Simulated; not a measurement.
Results of a calculation; reference values are marked as such.
Bk2+, 95 electrons, occupied as [Rn] 5f9.

Level of theory: scalar-relativistic Kohn-Sham, LDA (Slater exchange, VWN5 correlation), spin-unpolarised, spherical densities, finite nucleus; Fermi nuclear charge, rms radius 5.82 fm (estimated from 0.836 A^(1/3) + 0.57 fm) (a radial shooting solver on a logarithmic mesh with Libxc functionals).

Energy parts (Ry):
| part | energy |
|---|---|
| total | -64063.8826 |
| kinetic | 77015.8169 |
| electron-nucleus | -163655.3905 |
| Hartree | 23584.0397 |
| exchange-correlation | -1008.3488 |

Orbitals (lengths in bohr, moments of r in powers of bohr; <r^-3> diverges for s and p1/2):
[
 {"orbital": "1s", "occ.": "2", "eigenvalue (Ry)": "-9700.117", "<r^-3>": "-", "<1/r>": "135.1", "<r^4>": "1.474e-07"},
 {"orbital": "2s", "occ.": "2", "eigenvalue (Ry)": "-1852.475", "<r^-3>": "-", "<1/r>": "31.90", "<r^4>": "0.00001964"},
 {"orbital": "2p", "occ.": "6", "eigenvalue (Ry)": "-1510.424", "<r^-3>": "59640", "<1/r>": "25.85", "<r^4>": "0.00001888"},
 {"orbital": "3s", "occ.": "2", "eigenvalue (Ry)": "-476.3328", "<r^-3>": "-", "<1/r>": "11.70", "<r^4>": "0.0006907"},
 {"orbital": "3p", "occ.": "6", "eigenvalue (Ry)": "-382.5370", "<r^-3>": "14770", "<1/r>": "10.02", "<r^4>": "0.0008578"},
 {"orbital": "3d", "occ.": "10", "eigenvalue (Ry)": "-307.3888", "<r^-3>": "1561", "<1/r>": "9.235", "<r^4>": "0.0006669"},
 {"orbital": "4s", "occ.": "2", "eigenvalue (Ry)": "-125.7069", "<r^-3>": "-", "<1/r>": "5.127", "<r^4>": "0.01359"},
 {"orbital": "4p", "occ.": "6", "eigenvalue (Ry)": "-95.11848", "<r^-3>": "3996", "<1/r>": "4.446", "<r^4>": "0.01938"},
 {"orbital": "4d", "occ.": "10", "eigenvalue (Ry)": "-66.54730", "<r^-3>": "388.9", "<1/r>": "4.015", "<r^4>": "0.02394"},
 {"orbital": "4f", "occ.": "14", "eigenvalue (Ry)": "-37.08323", "<r^-3>": "88.89", "<1/r>": "3.677", "<r^4>": "0.02529"},
 {"orbital": "5s", "occ.": "2", "eigenvalue (Ry)": "-29.32481", "<r^-3>": "-", "<1/r>": "2.359", "<r^4>": "0.2277"},
 {"orbital": "5p", "occ.": "6", "eigenvalue (Ry)": "-19.58375", "<r^-3>": "1010", "<1/r>": "2.017", "<r^4>": "0.3825"},
 {"orbital": "5d", "occ.": "10", "eigenvalue (Ry)": "-9.96249", "<r^-3>": "81.57", "<1/r>": "1.686", "<r^4>": "0.7560"},
 {"orbital": "5f", "occ.": "9", "eigenvalue (Ry)": "-1.31390", "<r^-3>": "8.884", "<1/r>": "1.102", "<r^4>": "7.811"},
 {"orbital": "6s", "occ.": "2", "eigenvalue (Ry)": "-5.05554", "<r^-3>": "-", "<1/r>": "0.9968", "<r^4>": "5.620"},
 {"orbital": "6p", "occ.": "6", "eigenvalue (Ry)": "-2.80201", "<r^-3>": "151.7", "<1/r>": "0.7717", "<r^4>": "14.94"}
]

The highest occupied level is 5f at -17.876 eV. For comparison, the ionisation energy in NIST's Atomic Spectra Database is 21.6 eV (semi-empirical). In exact Kohn-Sham theory the highest level is minus the ionisation energy, but local and semilocal functionals leave it too shallow, through self-interaction and a potential that decays too fast; potentials with the right tail come closer. Summed over all electrons, <r^2> = 54.77 bohr^2, which gives a Langevin (diamagnetic) susceptibility term of -43.4 x 10^-6 cm^3/mol. The density falls to 0.001 e/bohr^3 at r = 3.61 bohr.

Beside tabulated values, note that spin-unpolarised runs miss the spin-polarisation part of the exchange energy of open shells, and scalar-relativistic runs lack spin-orbit coupling.

Cost: the run behind this took 0.25 s (wall time) on one thread (processor not recorded).
